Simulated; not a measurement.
Saddle point of CH12N2Si, closed shell (CH₆Si ([CH3][SiH3]) + NH₃ + NH₃ → SiNH₅ ([NH2][SiH3]) + CH₄ + NH₃; bonds formed: Si1–N7, C2–H8, H6–N9; bonds broken: Si1–C2, H6–N7, H8–N9), PBE0-D4/def2-TZVP structure:

| atom | x (Å) | y (Å) | z (Å) |
| --- | --- | --- | --- |
| Si1 | -0.6103 | 0.1970 | -0.9868 |
| C2 | 1.3954 | -0.5094 | -0.8523 |
| H3 | -0.9890 | 0.3030 | -2.4386 |
| H4 | 0.0461 | 1.5832 | -0.8382 |
| H5 | -0.9684 | -1.2877 | -0.7831 |
| H6 | -0.4838 | 0.1999 | 1.5223 |
| N7 | -1.7908 | 0.6385 | 0.2984 |
| H8 | 0.8683 | -0.2963 | 0.5408 |
| N9 | 0.4991 | -0.1440 | 1.6938 |
| H10 | 1.6465 | -1.5554 | -0.6417 |
| H11 | 1.2503 | -0.4788 | -1.9441 |
| H12 | 2.2507 | 0.1528 | -0.6743 |
| H13 | -2.6094 | 0.0467 | 0.3732 |
| H14 | -2.0556 | 1.6151 | 0.3430 |
| H15 | 0.4985 | -1.0159 | 2.2087 |
| H16 | 1.0523 | 0.5515 | 2.1791 |

Energies are electronic, without zero-point energy. Barriers and step energies count from the start structure reached by relaxing down the imaginary mode; all methods use the PBE0-D4 structures, on which another method's saddle can fall below an end. Basis: def2-TZVPP, with def2-QZVPP for the basis limit; cores frozen in the correlated methods. B3LYP uses VWN-RPA correlation. Extrapolation: Hartree–Fock as exp(−7.88 √X), correlation as X^−2.97.

```json
{"method": "SPW92", "barrier (kJ/mol)": "132.9", "step energy (kJ/mol)": "-25.5"}
{"method": "PBE-D4", "barrier (kJ/mol)": "189.0", "step energy (kJ/mol)": "-29.5"}
{"method": "BLYP-D4", "barrier (kJ/mol)": "216.8", "step energy (kJ/mol)": "-36.5"}
{"method": "r2SCAN-D4", "barrier (kJ/mol)": "?", "step energy (kJ/mol)": "-35.0"}
{"method": "B97M-V", "barrier (kJ/mol)": "?", "step energy (kJ/mol)": "-34.1"}
{"method": "PBE0-D4", "barrier (kJ/mol)": "205.4", "step energy (kJ/mol)": "-31.9"}
{"method": "B3LYP-D4", "barrier (kJ/mol)": "?", "step energy (kJ/mol)": "-38.0"}
{"method": "r2SCAN0-D4", "barrier (kJ/mol)": "212.5", "step energy (kJ/mol)": "-35.8"}
{"method": "BHLYP-D4", "barrier (kJ/mol)": "249.3", "step energy (kJ/mol)": "-41.0"}
{"method": "CAM-B3LYP-D4", "barrier (kJ/mol)": "231.7", "step energy (kJ/mol)": "-39.5"}
{"method": "wB97X-V", "barrier (kJ/mol)": "231.6", "step energy (kJ/mol)": "-35.9"}
{"method": "wB97M-V", "barrier (kJ/mol)": "226.2", "step energy (kJ/mol)": "-34.5"}
{"method": "B2PLYP", "barrier (kJ/mol)": "236.0", "step energy (kJ/mol)": "-40.9"}
{"method": "PBE-QIDH", "barrier (kJ/mol)": "218.3", "step energy (kJ/mol)": "-36.2"}
{"method": "RPA on PBE", "barrier (kJ/mol)": "238.1", "step energy (kJ/mol)": "-37.8"}
{"method": "HF", "barrier (kJ/mol)": "322.1", "step energy (kJ/mol)": "-51.6"}
{"method": "MP2", "barrier (kJ/mol)": "222.7", "step energy (kJ/mol)": "-38.2"}
{"method": "CCSD", "barrier (kJ/mol)": "248.5", "step energy (kJ/mol)": "-38.3"}
{"method": "CCSD(T)", "barrier (kJ/mol)": "234.1", "step energy (kJ/mol)": "-36.5"}
```

(1) Fill in the withheld barriers. (An estimate is asked for; the value comes from the calculation.)

The T1 diagnostic stays at or below 0.010. The end structure is not quite a true minimum (one mode of 30i cm⁻¹).

## Answers

(1) By the calculation: r2SCAN-D4 200.4; B97M-V 221.5; B3LYP-D4 228.3 kJ/mol. Each is the energy of the saddle less that of the start structure, by the same method.

For comparison, the barrier by CCSD(T) at an estimated basis limit (MP2 extrapolated from triple and quadruple zeta, plus CCSD(T) − MP2 in triple zeta) is 231.6 kJ/mol.

Labels in which every atom is bracketed show which atoms are joined, not bond orders.

For scale, one of the runs: CCSD(T)/def2-TZVPP, 303 basis functions, launched by `dft run in.yaml --threads 8 --pin off --events-out ev --progress --plain --max-ram 19148MiB`. Hardware: 8 CPU threads of an Arm Neoverse V2, shared host. Wall time 2.6 min; peak host memory 11 GiB.
